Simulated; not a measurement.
mer-V(acnac)3 (C15H24N3O3V). The state is a triplet with charge 0. Geometry PBE-D4/def2-SVP; atoms count from 1.

| atom | x (Å) | y (Å) | z (Å) |
| --- | --- | --- | --- |
| C1 | 2.5101 | -0.7712 | 1.4113 |
| C2 | 4.0125 | -0.6613 | 1.3008 |
| C3 | 1.9218 | -1.7342 | 2.2354 |
| C4 | 0.5101 | -1.8301 | 2.4580 |
| C5 | 0.0232 | -2.7222 | 3.5785 |
| C6 | 0.5121 | 0.6935 | -2.7575 |
| C7 | 0.6745 | 1.8138 | -3.7590 |
| C8 | 0.6136 | -0.6485 | -3.1644 |
| C9 | 0.4731 | -1.7570 | -2.2893 |
| C10 | 0.5870 | -3.1554 | -2.8582 |
| C11 | -2.7641 | 1.1552 | -0.0539 |
| C12 | -4.1219 | 0.8899 | -0.6606 |
| C13 | -2.4456 | 2.4069 | 0.4668 |
| C14 | -1.1999 | 2.7074 | 1.1132 |
| C15 | -1.0681 | 4.0567 | 1.7834 |
| N16 | -0.3494 | -1.1216 | 1.7482 |
| N17 | 0.2231 | -1.6120 | -0.9895 |
| N18 | -0.2110 | 1.8415 | 1.1408 |
| O19 | 1.8489 | 0.0989 | 0.7096 |
| O20 | 0.2828 | 1.0690 | -1.5447 |
| O21 | -1.9655 | 0.1263 | -0.0512 |
| V22 | -0.0179 | 0.0565 | 0.1112 |
| H23 | 4.5431 | -1.3997 | 1.9301 |
| H24 | 4.3154 | -0.7989 | 0.2417 |
| H25 | 4.3335 | 0.3616 | 1.5878 |
| H26 | 2.5812 | -2.3889 | 2.8217 |
| H27 | 0.6362 | -3.6421 | 3.6569 |
| H28 | -1.0362 | -3.0141 | 3.4354 |
| H29 | 0.1041 | -2.1964 | 4.5545 |
| H30 | -1.3272 | -1.2270 | 2.0485 |
| H31 | 0.8582 | 1.4479 | -4.7864 |
| H32 | -0.2361 | 2.4481 | -3.7554 |
| H33 | 1.5156 | 2.4691 | -3.4511 |
| H34 | 0.8154 | -0.8544 | -4.2243 |
| H35 | 0.9785 | -3.1550 | -3.8925 |
| H36 | -0.4083 | -3.6494 | -2.8704 |
| H37 | 1.2553 | -3.7812 | -2.2307 |
| H38 | 0.1530 | -2.5099 | -0.4929 |
| H39 | -4.7900 | 1.7700 | -0.6148 |
| H40 | -3.9969 | 0.5832 | -1.7203 |
| H41 | -4.6047 | 0.0361 | -0.1412 |
| H42 | -3.2155 | 3.1905 | 0.4446 |
| H43 | -1.8362 | 4.1836 | 2.5744 |
| H44 | -1.2299 | 4.8709 | 1.0467 |
| H45 | -0.0672 | 4.1926 | 2.2376 |
| H46 | 0.6094 | 2.1614 | 1.6711 |

Single mean-field runs in def2-TZVP are fitted with def2-universal-jkfit.

(1) Estimate the Mulliken populations of the heavy atoms from the PBE0/def2-TZVP orbitals of the program.

(2) Where does the spin sit?

(3) And the Mayer bond orders between heavy atoms (over 0.3)?

Results:

(1) 
```tsv
atom	charge (e)	spin (α − β)	d electrons
C1	0.39	0.03	–
C2	-0.39	0.00	–
C3	-0.40	-0.01	–
C4	0.21	0.05	–
C5	-0.40	0.00	–
C6	0.41	0.04	–
C7	-0.39	0.00	–
C8	-0.45	-0.02	–
C9	0.30	0.05	–
C10	-0.43	0.00	–
C11	0.38	0.02	–
C12	-0.39	0.00	–
C13	-0.39	-0.01	–
C14	0.24	0.04	–
C15	-0.39	0.00	–
N16	-0.32	-0.10	–
N17	-0.35	-0.09	–
N18	-0.29	-0.09	–
O19	-0.44	-0.02	–
O20	-0.41	-0.03	–
O21	-0.45	-0.02	–
V22	0.58	2.13	3.36
```
Mulliken values depend strongly on the basis.

(2) Summed by element: C 0.17, N -0.27, O -0.08, V 2.13, H 0.05, of 2 unpaired in all. Largest on single atoms: V22 2.13, N16 -0.10, N17 -0.09.

(3) N16–V22 0.56 (2.04 Å); N17–V22 0.61 (2.01 Å); N18–V22 0.55 (2.07 Å); O19–V22 0.65 (1.96 Å); O20–V22 0.62 (1.96 Å); O21–V22 0.67 (1.96 Å); C1–C2 0.97 (1.51 Å); C1–C3 1.48 (1.40 Å); C1–O19 1.30 (1.30 Å); C3–C4 1.26 (1.43 Å); C4–C5 0.95 (1.51 Å); C4–N16 1.59 (1.32 Å); C6–C7 0.97 (1.51 Å); C6–C8 1.45 (1.41 Å); C6–O20 1.32 (1.29 Å); C8–C9 1.36 (1.42 Å); C9–C10 0.93 (1.51 Å); C9–N17 1.49 (1.33 Å); C11–C12 0.97 (1.51 Å); C11–C13 1.51 (1.39 Å); C11–O21 1.27 (1.30 Å); C13–C14 1.24 (1.44 Å); C14–C15 0.95 (1.51 Å); C14–N18 1.62 (1.31 Å).
